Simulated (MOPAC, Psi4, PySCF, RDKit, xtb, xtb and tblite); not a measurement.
Conformational energy of SMILES C(c1cc(ccc1)[SeH])=O (C7H6OSe). Scanned: dihedral O1–C2–C3–C4; all other coordinates were relaxed at GFN2-xTB. Points at φ and −φ are mirror images.

Geometry of the scan point at 75° (Å):
```
15

O     -2.4171    -2.1828    -0.0527
C     -2.2420    -1.0288     0.2147
C     -0.9404    -0.3121     0.1632
C     -0.3846     0.0533    -1.0575
C      0.8043     0.7627    -1.0881
C      1.4427     1.1054     0.0885
C      0.8844     0.7419     1.3083
Se     1.8019     1.2393     2.9129
C     -0.3151     0.0476     1.3497
H     -3.0764    -0.3895     0.5768
H     -0.8816    -0.2242    -1.9744
H      1.2361     1.0481    -2.0355
H      2.3738     1.6553     0.0684
H      0.8411     0.6191     3.7988
H     -0.7553    -0.2318     2.2976
```

Computed with: GFN2-xTB (xtb and tblite); PBE/def2-SVP // GFN2-xTB (Psi4); PBE-D3(BJ)/def2-SVP // GFN2-xTB (Psi4); UFF // GFN2-xTB (RDKit); PM3, restricted, heats of formation // GFN2-xTB (MOPAC); PM6, restricted, heats of formation // GFN2-xTB (MOPAC); GFN1-xTB // GFN2-xTB (xtb); RKS-B3LYP/6-31G* = restricted B3LYP/6-31G*, spherical d, density fitting // GFN2-xTB (PySCF); RKS-BP86/6-31G* = PySCF with restricted BP86/6-31G*, spherical d, density fitting // GFN2-xTB; RKS-LDA (SVWN5)/6-31G* = restricted LDA (SVWN5)/6-31G*, spherical d, density fitting // GFN2-xTB (PySCF); RMP2/3-21G = restricted MP2 (frozen core)/3-21G // GFN2-xTB in PySCF.

Least-squares fit of E(φ) = a0 + Σ (a_n cos nφ + b_n sin nφ), n = 1 to 4, to the 24 scan points, in kcal/mol above the lowest point of each profile (levels whose profile four harmonics don't fit are not listed):

```csv
method,a0,a1,b1,a2,b2,a3,b3,a4,b4,rms of fit
GFN2-xTB,2.69,0.17,0.00,-2.72,0.00,-0.02,0.00,0.18,0.00,0.01
PBE/def2-SVP,5.02,0.25,0.00,-5.14,0.00,-0.06,0.00,0.33,0.00,0.04
PBE-D3(BJ)/def2-SVP,5.04,0.25,0.00,-5.16,0.00,-0.06,0.00,0.33,0.00,0.04
UFF,4.02,0.09,0.00,-4.49,0.00,-0.17,0.00,0.55,0.00,0.06
PM3,0.72,-0.04,0.00,-0.71,0.00,0.05,0.00,-0.03,0.00,0.02
PM6,1.24,0.16,0.00,-1.00,0.00,0.04,0.00,-0.07,0.00,0.02
GFN1-xTB,2.87,0.19,0.00,-2.84,0.00,-0.02,0.00,0.12,0.00,0.01
RKS-B3LYP/6-31G*,4.79,0.20,0.00,-4.97,0.00,-0.04,0.00,0.36,0.00,0.04
RKS-BP86/6-31G*,4.95,0.20,0.00,-5.16,0.00,-0.05,0.00,0.40,0.00,0.05
RKS-LDA (SVWN5)/6-31G*,5.48,0.25,0.00,-5.68,0.00,-0.07,0.00,0.41,0.00,0.05
RMP2/3-21G,5.37,0.26,0.00,-5.39,0.00,-0.07,0.00,0.21,0.00,0.04
```
